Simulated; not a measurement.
nickel atom (Ni), triplet.

Here is a job for the program.
Input:
```yaml
crystal:
  periodic: [false, false, false]
  atoms:
    - {symbol: Ni, position_ang: [0.00000000, 0.00000000, 0.00000000]}
basis:
  gaussian:
    orbitals: cc-pVQZ
hamiltonian:
  xc: pbe
magnetization: {spin_polarized: true, initial_magnetization: 2}
```

**Question.** Give the total energy at the level PBE/cc-pVQZ.

**Answer.** -1508.0780 Eh

**Question.** What number of basis functions does PBE/cc-pVQZ give?

**Answer.** 104

**Question.** Predict the <S^2> from PBE/cc-pVQZ.

**Answer.** 2.001
